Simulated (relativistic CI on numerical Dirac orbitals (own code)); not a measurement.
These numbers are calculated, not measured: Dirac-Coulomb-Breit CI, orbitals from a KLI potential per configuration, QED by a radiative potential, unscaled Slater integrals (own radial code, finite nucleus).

Configuration list (outside the closed core [Ar] 3d10): 4s2.4p6.4d3, 4s2.4p6.4d2.4f, 4s2.4p5.4d4, 4s2.4p5.4d3.4f, 4s.4p6.4d4, 4s.4p6.4d3.4f, 4s2.4p6.4d.4f.5s, 4s2.4p6.4d2.5s, 4s2.4p6.4d2.5p, 4s2.4p5.4d3.5s, 4s2.4p6.4d2.5f, 4s2.4p6.4d.5s.5p, 4s.4p6.4d2.4f.5s, 4p6.4d4.4f, 4s2.4p6.4d2.6s, 4s2.4p6.4d2.6p, 4s2.4p6.4d2.6f, 4s2.4p6.4d2.7p, 4s2.4p6.4d.4f2, 4s2.4p6.4f3, 4s2.4p5.4d.4f3, 4s.4p6.4d.4f3, 4s2.4p6.4f2.5s, 4p6.4d5, 4p5.4d6, 4p5.4d5.4f, 4s2.4p6.4d.5s2, 4s2.4p6.4f.5s2, 4s2.4p5.4d.4f.5s2, 4s.4p6.4d.4f.5s2. Double excitations out of closed p, d and f shells are left out; levels of such configurations are missing from the list, as are those of other unlisted configurations, and high levels can miss mixing partners. These lack a partner that the ground configuration has and come out too high: 4s2.4p6.4d2.5p, 4s2.4p5.4d3.5s, 4s2.4p6.4d2.5f, 4s2.4p6.4d2.6s, 4s2.4p6.4d2.6p.

At this charge energies of transitions that change n are usually good to better than 1 %, and those within a shell (Δn = 0) to a few per cent.

Outline of the computed level scheme of Rg LXXIII. Lowest level of each configuration: 4s2.4p6.4d3 2D_3/2 at 0.000 eV; 4s2.4p5.4d4 2P°_3/2 at 313.851 eV; 4s2.4p6.4d2.4f 4H°_7/2 at 501.745 eV.

Some strong electric-dipole decays among the lowest 45 levels: 4s2.4p6.4d2.4f 2D°_3/2 → 4s2.4p6.4d3 2D_3/2 (1.0e+13 s⁻¹); 4s2.4p6.4d2.4f 4G°_5/2 → 4s2.4p6.4d3 2D_3/2 (8.2e+12 s⁻¹); 4s2.4p6.4d2.4f 2P°_1/2 → 4s2.4p6.4d3 2D_3/2 (5.1e+12 s⁻¹); 4s2.4p6.4d2.4f 2D°_5/2 → 4s2.4p6.4d3 2D_3/2 (3.8e+12 s⁻¹); 4s2.4p5.4d4 4D°_1/2 → 4s2.4p6.4d3 2D_3/2 (1.3e+12 s⁻¹); 4s2.4p5.4d4 2D°_3/2 → 4s2.4p6.4d3 2D_3/2 (8.8e+11 s⁻¹); 4s2.4p5.4d4 2F°_5/2 → 4s2.4p6.4d3 2D_3/2 (5.9e+11 s⁻¹); 4s2.4p6.4d2.4f 2F°_7/2 → 4s2.4p6.4d3 4F_5/2 (3.3e+11 s⁻¹).

LS names give the leading component of a level, which can be under half, so a name can repeat, a term be missing and a line seem to break the LS rules.

The calculation behind this took 25 s (wall time) on one thread of Arm Neoverse N1. The host was shared with other jobs, which can slow a run.
